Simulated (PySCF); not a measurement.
How strong are the bonds of `F[Si](F)(F)Br` (BrF3Si)?

System: `F[Si](F)(F)Br` (BrF3Si). Coordinates in Å; atoms count from 1 in this order:
```
F    -0.8968    1.3582   -0.0392
Si   -0.0890   -0.0148   -0.0032
F    -0.4787   -0.7805    1.3388
F    -0.5610   -0.9030   -1.2393
Br    2.0436    0.3460   -0.0934
```

These are calculated values, M06-2X/def2-TZVP in PySCF (grid level 3) at geometries from PBE0-D3(BJ)/def2-SVP. Thermal corrections: PBE0-D3(BJ)/def2-SVP frequencies, unscaled, ideal gas at 298.15 K and 1 bar, quasi-RRHO entropy.

| bond | r / Å | radicals | BDE(298 K) / eV | BDFE / eV | D₀ / eV | Dₑ / eV |
| --- | --- | --- | --- | --- | --- | --- |
| Si2–Br5 | 2.165 | `F[Si](F)F` + Br• | 4.29 | 3.85 | 4.26 | 4.32 |
| F1–Si2 | 1.593 | F• + `F[Si](F)Br` | 6.86 | 6.37 | 6.81 | 6.92 |

Homolysis to relaxed radicals in the gas phase; the table need not hold every single bond outside rings.

Weakest of these: Si2–Br5 (4.29 eV); strongest: F1–Si2 (6.86 eV).

Known limits: spin-orbit coupling is left out of the energies, which matters for open shells on the heavier atoms; atoms from Ga to Kr are treated without relativity.

Run with `OMP_NUM_THREADS=1 python redox_run.py task.json out` on 1 thread of Arm Neoverse N1, a shared host. Structures, frequencies and single points: 7.4 min of wall time.
